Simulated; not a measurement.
Consider the cleavage of the Si–Sn bond: `C=C[SiH2][SnH3]` + HBr → `C=C[SiH2]Br` + `[SnH4]`.

Program: an electronic-structure code. Geometries: PBE0-D4/def2-TZVP. ΔE: electronic, gas phase. CBS: MP2 limit from def2 TZ/QZ plus the TZ coupled-cluster correction, frozen cores. def2 core potentials past Kr. For Br, Sn outer-core shells are correlated without core-valence functions, which leaves a few kJ/mol of doubt a bond. Scalar relativity is left out up to krypton. Each species was taken in one conformer, which may not be the lowest.

```tsv
species	CCSD(T)/CBS(def2) energy (Eh)
`C=C[SiH2][SnH3]`	-583.98195
HBr	-2573.91920
`C=C[SiH2]Br`	-2941.53535
`[SnH4]`	-216.39156
```

Task: Work out ΔE.

Result: ΔE = (-2941.53535) + (-216.39156) − (-583.98195) − (-2573.91920) = -0.02576 Eh = -0.70 eV.

Largest T1 diagnostic among the species: 0.013.

In def2-TZVPP, CCSD(T) changes the Hartree–Fock value by +0.21 eV (the triples alone add +0.02 eV) and MP2 changes it by +0.17 eV. From PBE to PBE0 (25 % exact exchange), in def2-TZVPP and without D4, ΔE moves by −0.06 eV.

Wall times of runs on species here (2 to 12 atoms): PBE0-D4/def2-TZVPP single point (4 runs), 0.5 to 2.3 s each; CCSD(T)/def2-TZVPP single point (4 runs), 0.89 to 64 s each. They ran on 2 to 4 threads of various AMD EPYC and Intel Xeon processors. The hosts were shared with other jobs. The program was a development build.
